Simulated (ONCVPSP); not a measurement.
**tantalum (Ta): ONCV pseudisation with PBEsol, scalar-relativistic reference atom.**

Input for ONCVPSP 4.0.1:

```
# ATOM AND REFERENCE CONFIGURATION
# atsym  z   nc   nv     iexc    psfile
  Ta 73.00   12    2  -116133      upf
#
#   n    l    f
    1    0    2.00
    2    0    2.00
    2    1    6.00
    3    0    2.00
    3    1    6.00
    3    2   10.00
    4    0    2.00
    4    1    6.00
    4    2   10.00
    4    3   14.00
    5    0    2.00
    5    1    6.00
    5    2    3.00
    6    0    2.00
#
# PSEUDOPOTENTIAL AND OPTIMIZATION
# lmax
    2
#
#   l,   rc,      ep,       ncon, nbas, qcut
    0    2.05    0.00    3    7    4.00
    1    1.80    0.29    4    7    4.50
    2    2.35    0.00    4    9    8.10
#
# LOCAL POTENTIAL
# lloc, lpopt,  rc(5),   dvloc0
    4    3    1.50    2.00
#
# VANDERBILT-KLEINMAN-BYLANDER PROJECTORs
# l, nproj, debl
    0    3    3.90
    1    3    0.80
    2    2    2.50
#
# MODEL CORE CHARGE
# icmod, fcfact, rcfact
    1    0.35    0.00
#
# LOG DERIVATIVE ANALYSIS
# epsh1, epsh2, depsh
   -2.00    5.00    0.02
#
# OUTPUT GRID
# rlmax, drl
    6.00    0.01
#
# TEST CONFIGURATIONS
# ncnf
    4
# nvcnf
#   n    l    f
    2
    5    2    3.00
    6    0    1.00
#
    2
    5    2    3.00
    6    0    0.00
#
    2
    5    2    2.00
    6    0    0.00
#
    2
    5    2    1.00
    6    0    0.00
#
```

Command:

```bash
oncvpsp.x < Ta.dat > Ta.out
```

Resulting log (shortened: citation, most of the input echo, consistency checks and plot data are left out):

```
ONCVPSP  (Optimized Norm-Conservinng Vanderbilt PSeudopotential)
scalar-relativistic version 4.0.1

#   n    l    f        energy (Ha)
    1    0    2.00    -2.4749533E+03
    2    0    2.00    -4.2523221E+02
    2    1    6.00    -3.7266675E+02
    3    0    2.00    -9.7404918E+01
    3    1    6.00    -8.1773648E+01
    3    2   10.00    -6.3534126E+01
    4    0    2.00    -1.9847360E+01
    4    1    6.00    -1.4719771E+01
    4    2   10.00    -8.1594938E+00
    4    3   14.00    -9.0886811E-01
    5    0    2.00    -2.6838649E+00
    5    1    6.00    -1.4485286E+00
    5    2    3.00    -1.3305646E-01
    6    0    2.00    -2.0104675E-01

Reference configufation results
  iterations    31
  all-electron total energy (Ha)   -1.55999090D+04

Begin loop to  construct optimized pseudo wave functions
and semi-local pseudopoentials for all angular momenta

   Wellstate for l =  0  n =  8
     eigenvalue =   3.6990
     asymptotic potential =   4.1990
     half-point radius =  3.4091

   Wellstate for l =  0  n =  9
     eigenvalue =   7.5990
     asymptotic potential =   8.0990
     half-point radius =  3.1954

Calculating optimized projector #   1

 for l=   0

    Fraction of norm inside rc  0.115299
    Optimizing pswf for qcut=   4.00 a_B^-1,  ecut=   8.00 Ha
    Residual kinetic energy error=  5.97D-05 Ha
 ERROR pspot:  first pseudo wave function has node,          program will stop
 ERROR pspot: try changing psp parameters for this l
```

The run stopped because the optimised pseudo-wave of the first projector has a node, so the radial equation cannot be inverted for a potential.

The run took about 0.55 s on one core of a shared server CPU.
